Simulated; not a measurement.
Ionisation ladder of sulfur, from S VIII to S XII. Each ion is in the ground configuration listed by NIST, and IE = E(next ion) - E(this ion). Calculated with a radial shooting solver on a logarithmic mesh with Libxc functionals: scalar-relativistic Kohn-Sham, PBE, spin-polarised, spherical densities, point nucleus; open shells are filled with parallel spins first.

species  configuration  IE, Delta-SCF (eV)  <r> HOMO (bohr)  IE, NIST (eV)       kind  error (eV)
S VIII    [He] 2s2 2p5              329.37            0.421         328.79       exp.        +0.6
S IX      [He] 2s2 2p4              378.62            0.408          379.8  semi-emp.        -1.2
S X       [He] 2s2 2p3              449.21            0.389          447.7  semi-emp.        +1.5
S XI      [He] 2s2 2p2              506.11            0.377          504.6  semi-emp.        +1.6
S XII     [He] 2s2 2p1              563.97            0.367         564.41  semi-emp.        -0.4

Reference values: NIST Atomic Spectra Database (exp. = measured, semi-emp. = semi-empirical, theory = theoretical value adopted there). The ionisation energy per charge of the ion left behind rises most, in proportion, at S X ([He] 2s2 2p3), from 42.069 to 44.921 eV. Against the entries that are not theoretical the mean signed error is +0.1 % and the largest +0.3 %. Open shells are spherical and high-spin; term and fine-structure splittings are not resolved.

Time and hardware: 6 timed runs behind this took 0.06 to 2.8 s of wall time each (median 0.07 s), on one thread (processor not recorded).
